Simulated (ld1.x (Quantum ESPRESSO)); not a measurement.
# PBE TM dataset for Ni, scalar-relativistic all-electron reference.

The input file (ld1.x (Quantum ESPRESSO) 7.5):

```
&input
   title='Ni', zed=28., rel=1, dft='PBE', iswitch=3,
   config='[Ar] 3d8 4s1.5 4p0.5',
   nld=3, rlderiv=1.65, eminld=-10.0, emaxld=5.0, deld=0.04
 /
 &inputp
   pseudotype=2, tm=.true., lloc=0,
   nlcc=.true., new_core_ps=.true.,
   file_pseudopw='Ni.UPF', file_wfcaegen='ae.wfc', file_wfcncgen='nc.wfc', file_beta='beta', file_chi='chi'
 /
3
3P  2  1   6.00   0.00  0.70  0.70  0.0
3D  3  2   8.00   0.00  1.50  1.50  0.0
3S  1  0   2.00   0.00  1.25  1.25  0.0
 &test
   configts(1)='3s2 3p6 3d8 4s1.5 4p0.5'
 /
```

Command:

```bash
ld1.x < Ni.in > Ni.out
```

Resulting log (shortened: banner, matrices, multipoles, cross overlaps and the repeated all-electron block are left out):

```
Program LD1 v.7.5
     --------------------------- All-electron run ----------------------------

     Ni
     scalar relativistic calculation

     atomic number is 28.00
     dft =PBE   lsd =0 sic =0 latt =0  beta=0.20 tr2=1.0E-14
     Exchange-correlation= PBE
                           (   1   4   3   4   0   0   0)
     mesh =1195 r(mesh) =  98.77016 a.u. xmin = -7.00 dx = 0.01250
     1 Ry =  13.60569312 eV, c = 137.03599908

     n l     nl                  e(Ry)          e(Ha)          e(eV)
     1 0     1S 1( 2.00)      -603.6632      -301.8316     -8213.2568
     2 0     2S 1( 2.00)       -72.2365       -36.1182      -982.8274
     2 1     2P 1( 6.00)       -62.1565       -31.0782      -845.6819
     3 0     3S 1( 2.00)        -8.2396        -4.1198      -112.1052
     3 1     3P 1( 6.00)        -5.3240        -2.6620       -72.4372
     3 2     3D 1( 8.00)        -0.7275        -0.3637        -9.8977
     4 0     4S 1( 1.50)        -0.4638        -0.2319        -6.3106
     4 1     4P 1( 0.50)        -0.1257        -0.0629        -1.7104

     final scf error:  5.6E-15 reached in  31 iterations

     Etot =   -3040.911846 Ry,   -1520.455923 Ha,  -41373.713394 eV

     Ekin =    3083.146420 Ry,    1541.573210 Ha,   41948.344046 eV
     Encl =   -7296.580766 Ry,   -3648.290383 Ha,  -99275.038752 eV
     Eh   =    1298.915168 Ry,     649.457584 Ha,   17672.641170 eV
     Exc  =    -126.392668 Ry,     -63.196334 Ha,   -1719.659859 eV

     normalization and overlap integrals

     s(1S/1S) =  1.000000  <r> =   0.0541  <r2> =    0.0039  r(max) =   0.0353
     s(2S/2S) =  1.000000  <r> =   0.2449  <r2> =    0.0708  r(max) =   0.2055
     s(2P/2P) =  1.000000  <r> =   0.2153  <r2> =    0.0569  r(max) =   0.1641
     s(3S/3S) =  1.000000  <r> =   0.7401  <r2> =    0.6328  r(max) =   0.6410
     s(3P/3P) =  1.000000  <r> =   0.7786  <r2> =    0.7160  r(max) =   0.6491
     s(3D/3D) =  1.000000  <r> =   1.0053  <r2> =    1.3661  r(max) =   0.6331
     s(4S/4S) =  1.000000  <r> =   2.7592  <r2> =    8.8979  r(max) =   2.2096
     s(4P/4P) =  1.000000  <r> =   4.2134  <r2> =   21.6146  r(max) =   3.0966

     ------------------------ End of All-electron run ------------------------

     --------------------- Generating NC pseudopotential ---------------------

      Generating local pot.: lloc=0, matching radius rcloc =   1.2500

      Computing core charge for nlcc:

       r > 0.35 : true rho core
      Core charge pseudized with two Bessel functions
      Integrated core pseudo-charge :   9.37

      Wfc   3P  rcut= 0.700  Using Troullier-Martins method

      Wfc   3D  rcut= 1.519  Using Troullier-Martins method

     ------------------- End of pseudopotential generation -------------------

     Computing logarithmic derivative in   1.64718
     Computing logarithmic derivative in   1.64718
     Computing the partial wave expansion
       no projector for channel:   0
     R is outside the sphere for l=    1 j= 0.00
     R is outside the sphere for l=    2 j= 0.00

     ---------------------- Testing the pseudopotential ----------------------

     Ni
     scalar relativistic calculation

     atomic number is 28.00   valence charge is 18.00
     dft =PBE   lsd =0 sic =0 latt =0  beta=0.20 tr2=1.0E-14
     mesh =1195 r(mesh) =  98.77016 xmin = -7.00 dx = 0.01250

     n l     nl             e AE (Ry)        e PS (Ry)    De AE-PS (Ry)
     1 0     3S   1( 2.00)       -8.23958       -8.23957       -0.00001
     2 1     3P   1( 6.00)       -5.32403       -5.32423        0.00019
     3 2     3D   1( 8.00)       -0.72746       -0.72747        0.00000
     2 0     4S   1( 1.50)       -0.46382       -0.54980        0.08597  !
     3 1     4P   1( 0.50)       -0.12571       -0.13517        0.00946  !

     eps = 1.5E-15  iter = 24

     Etot =   -3040.911846 Ry,   -1520.455923 Ha,  -41373.713394 eV
     Etotps =  -378.899766 Ry,    -189.449883 Ha,   -5155.193944 eV

     Ekin =     171.014721 Ry,      85.507360 Ha,    2326.773813 eV
     Encl =    -705.854908 Ry,    -352.927454 Ha,   -9603.645269 eV
     Ehrt =     290.244464 Ry,     145.122232 Ha,    3948.977103 eV
     Ecxc =     -78.326537 Ry,     -39.163268 Ha,   -1065.686825 eV
     (Ecc =     -42.589295 Ry,     -21.294647 Ha,    -579.456871 eV)
     Epseu=     -55.977506 Ry,     -27.988753 Ha,    -761.612765 eV

     ---------------------- End of pseudopotential test ----------------------
```

The potential misses its own reference levels by up to 1.2 eV, so it is not fit for use. ld1.x takes every shell without a wave as core, so the model core holds the 4p, 4s electrons as well and exchange and correlation see them twice. This cancels in the reference configuration, but the file is broken for other ones, and its errors say nothing about a proper core correction.

Generation and configuration tests took about 1.7 s on one core of a shared server CPU.
